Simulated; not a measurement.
Charge is removed step by step from the 6d3/2 level of neutral actinium, starting from [Rn] 6d(3/2: 1, 5/2: 0) 7s2. Method: Dirac Kohn-Sham, PBEsol, spin-unpolarised, spherical densities, finite nucleus; Fermi nuclear charge, rms radius 5.6697 fm; computed with a radial shooting solver on a logarithmic mesh with Libxc functionals.

| removed (e) | E - E(0) (eV) | eigenvalue (eV) | E minus straight line (eV) |
|---|---|---|---|
| 0 | 0.000 | -2.431 | 0.000 |
| 0.1 | 0.270 | -2.976 | -0.267 |
| 0.2 | 0.596 | -3.539 | -0.478 |
| 0.3 | 0.978 | -4.116 | -0.633 |
| 0.4 | 1.420 | -4.709 | -0.729 |
| 0.5 | 1.921 | -5.315 | -0.765 |
| 0.6 | 2.483 | -5.935 | -0.739 |
| 0.7 | 3.108 | -6.567 | -0.651 |
| 0.8 | 3.797 | -7.211 | -0.500 |
| 0.9 | 4.551 | -7.866 | -0.283 |
| 1 | 5.371 | -8.533 | 0.000 |

Removing the whole electron costs 5.371 eV by Delta-SCF, against 2.431 eV from minus the eigenvalue at the starting occupation. Slater's transition state (half an electron removed) gives 5.315 eV. Integrating minus the eigenvalue over the occupation (Janak's theorem) gives 5.371 eV. The mean slope of the eigenvalue, de/dn, is 6.10 eV per electron. Ionisation energy of Ac in the NIST Atomic Spectra Database: 5.380 eV (measured).

Beside tabulated values, note that spin-unpolarised runs miss the spin-polarisation part of the exchange energy of open shells.

Time and hardware: 11 timed runs behind this took 0.18 s of wall time each, on one thread (processor not recorded).
